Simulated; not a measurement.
Basis-set extrapolation for C2H6AlO (`C[O][Al][CH3]`) radical (PBE0-D4/def2-TZVP geometry, frozen core, the Gaussian-basis code of the program). Multiplicity 2, UHF reference.

|  | def2-TZVPP | def2-QZVPP |
| --- | --- | --- |
| HF | -396.097740 | -396.112686 |
| MP2 correlation | -0.648713 | -0.694880 |
| CCSD(T) correlation | -0.708332 | not run |

Energies in hartree. Use E(X) = E(∞) + A·exp(−7.88·√X) for Hartree–Fock and E(X) = E(∞) + B·X^(−2.97) for correlation, with X = 3 and 4, and add CCSD(T) minus MP2 of the smaller set to the MP2 limit.

**Question.** What is the CCSD(T) energy at the basis-set limit?

**Answer.** HF limit: -396.112686 + (-0.014946) × 0.13774 = -396.11474. MP2 limit: -0.694880 + (-0.046167) × 0.74074 = -0.72908. Higher-order term: -0.708332 − (-0.648713) = -0.05962. Total: -396.90344 hartree, 2.65 eV below CCSD(T)/def2-TZVPP.

Wall-clock times of runs on this molecule (10 atoms): PBE0-D4/def2-TZVPP single point, 3.3 s; CCSD(T)/def2-TZVPP single point, 3.5 min. They ran on 4 threads (processor not recorded). The program was a development build.
